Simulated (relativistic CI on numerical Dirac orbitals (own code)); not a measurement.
# Slater and spin-orbit integrals, Lr18+

Calculated at this level of theory: Dirac-Coulomb-Breit CI, orbitals from a KLI potential per configuration, model QED (radiative potential, 1s self-energy scaled to tabulated hydrogen-like ionisation energies), unscaled Slater integrals (own radial code, finite nucleus).

Slater integrals F^k, G^k are unscaled and averaged over j, outside the closed core [Xe] 4f14 5d10; ζ comes from projecting the Hamiltonian with its Breit term on Σ l·s of the shell.

- 5f⁵6s²: F^2(5f,5f) = 133060, F^4(5f,5f) = 89979, F^6(5f,5f) = 67389, ζ(5f) = 8380 cm⁻¹; <r>(5f) = 0.7719, <r^2>(5f) = 0.6789 (bohr units).
- 5f⁴6s²6p: F^2(5f,5f) = 133920, F^4(5f,5f) = 90601, F^6(5f,5f) = 67880, ζ(5f) = 8672.5, F^2(5f,6p) = 87807, G^2(5f,6p) = 40840, G^4(5f,6p) = 34008, ζ(6p) = 204120 cm⁻¹; <r>(5f) = 0.7667, <r^2>(5f) = 0.6697, <r>(6p) = 1.119, <r^2>(6p) = 1.391 (bohr units).
- 5f⁶6s: F^2(5f,5f) = 132530, F^4(5f,5f) = 89602, F^6(5f,5f) = 67093, ζ(5f) = 8239.3, G^3(5f,6s) = 54564 cm⁻¹; <r>(5f) = 0.7753, <r^2>(5f) = 0.6848, <r>(6s) = 1.003, <r^2>(6s) = 1.115 (bohr units).

Averages of the first 9 configurations, taken without configuration mixing, which lowers the lowest level and can move excited configurations by several eV; other configurations of the list can lie among them:

```csv
Configuration,Parity,States,Average energy above the lowest level (eV)
5f⁵6s²,odd,2002,15.2
5f⁴6s²6p,odd,6006,43.5
5f⁶6s,even,6006,44.3
5f³6s²6p7s,even,4368,185.1
5f⁴6s²7s,even,2002,152.7
5f⁴6s²8s,even,2002,232.2
5f³6s²7s²,odd,364,298.5
5f²6s²6p7s²,odd,546,335.0
5f²6s²7s²8s,even,182,534.5
```

Time and hardware: the calculation behind this took 1.9 s (wall time) on one thread of Intel Xeon Platinum 8375C (Ice Lake). The host was shared with other jobs.
